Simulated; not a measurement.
Species: a nucleus of charge 114.5 with 114 electrons. Configuration: [Rn] 5f14 6d10 7s2 7p2.

All-electron calculation, scalar-relativistic Kohn-Sham, PBEsol, spin-polarised, spherical densities, finite nucleus; open shells are filled with parallel spins first (spin-orbit coupling, left out, can overturn this in heavy ions); Fermi nuclear charge, rms radius 6.1 fm (estimated from 0.836 A^(1/3) + 0.57 fm). Program: a radial shooting solver on a logarithmic mesh with Libxc functionals.

Energy parts (eV):
part                       energy
total                 -1355525.97
kinetic                1831072.27
electron-nucleus      -3645420.41
Hartree                 477913.71
exchange-correlation    -19091.53

Orbitals (lengths in bohr, moments of r in powers of bohr; <r^-3> diverges for s and p1/2; r(max) is where P^2 peaks; r(90%) holds 90 % of the orbital's charge):
| orbital | occ. | eigenvalue (eV) | r(90%) | <r^-3> | <1/r> | r(max) |
|---|---|---|---|---|---|---|
| 1s up | 1 | -204264.5 | 0.0180 | - | 198.7 | 0.004945 |
| 1s down | 1 | -204264.5 | 0.0180 | - | 198.7 | 0.004945 |
| 2s up | 1 | -42063.64 | 0.0626 | - | 46.88 | 0.03278 |
| 2s down | 1 | -42063.63 | 0.0626 | - | 46.88 | 0.03278 |
| 2p up | 3 | -31074.47 | 0.0665 | 129500 | 32.36 | 0.03089 |
| 2p down | 3 | -31074.46 | 0.0665 | 129500 | 32.36 | 0.03089 |
| 3s up | 1 | -11341.84 | 0.153 | - | 16.58 | 0.09539 |
| 3s down | 1 | -11341.83 | 0.153 | - | 16.58 | 0.09539 |
| 3p up | 3 | -8420.183 | 0.171 | 34420 | 12.68 | 0.1048 |
| 3p down | 3 | -8420.175 | 0.171 | 34420 | 12.68 | 0.1048 |
| 3d up | 5 | -6728.889 | 0.163 | 2914 | 11.35 | 0.08711 |
| 3d down | 5 | -6728.883 | 0.163 | 2914 | 11.35 | 0.08711 |
| 4s up | 1 | -3281.696 | 0.315 | - | 7.229 | 0.2117 |
| 4s down | 1 | -3281.686 | 0.315 | - | 7.229 | 0.2117 |
| 4p up | 3 | -2337.437 | 0.359 | 10090 | 5.780 | 0.2392 |
| 4p down | 3 | -2337.426 | 0.359 | 10090 | 5.780 | 0.2392 |
| 4d up | 5 | -1694.857 | 0.379 | 808.3 | 5.155 | 0.2422 |
| 4d down | 5 | -1694.847 | 0.379 | 808.3 | 5.155 | 0.2422 |
| 4f up | 7 | -1109.562 | 0.370 | 189.8 | 4.786 | 0.2036 |
| 4f down | 7 | -1109.552 | 0.370 | 189.8 | 4.786 | 0.2036 |
| 5s up | 1 | -875.7425 | 0.608 | - | 3.435 | 0.4206 |
| 5s down | 1 | -875.7239 | 0.608 | - | 3.435 | 0.4206 |
| 5p up | 3 | -559.2971 | 0.713 | 2939 | 2.774 | 0.4853 |
| 5p down | 3 | -559.2793 | 0.713 | 2939 | 2.774 | 0.4853 |
| 5d up | 5 | -323.1411 | 0.815 | 209.5 | 2.373 | 0.5330 |
| 5d down | 5 | -323.1180 | 0.815 | 209.5 | 2.373 | 0.5330 |
| 6s up | 1 | -172.9453 | 1.22 | - | 1.584 | 0.8255 |
| 6s down | 1 | -172.8967 | 1.22 | - | 1.584 | 0.8255 |
| 5f up | 7 | -108.5679 | 0.994 | 37.02 | 1.949 | 0.5826 |
| 5f down | 7 | -108.5365 | 0.994 | 37.02 | 1.949 | 0.5825 |
| 6p up | 3 | -85.1976 | 1.55 | 624.4 | 1.213 | 1.004 |
| 6p down | 3 | -85.1572 | 1.55 | 624.6 | 1.213 | 1.004 |
| 6d up | 5 | -23.0039 | 2.24 | 27.83 | 0.8581 | 1.274 |
| 6d down | 5 | -22.7509 | 2.21 | 28.32 | 0.8652 | 1.272 |
| 7s up | 1 | -20.7421 | 3.04 | - | 0.6078 | 1.850 |
| 7s down | 1 | -19.9208 | 2.99 | - | 0.6181 | 1.832 |
| 7p up | 2 | -7.2393 | 4.74 | 52.53 | 0.3886 | 2.687 |
| 7p down | 0 | -5.8792 | 4.77 | 54.27 | 0.3907 | 2.649 |

The highest occupied level is 7p up at -7.239 eV. Summed over all electrons, <r^2> = 84.12 bohr^2, which gives a Langevin (diamagnetic) susceptibility term of -66.6 x 10^-6 cm^3/mol. The electron density at the nucleus is 5.121e+07 e/bohr^3 (large components only).

Timing: the calculation behind this took 0.41 s of wall time on one thread (processor not recorded).
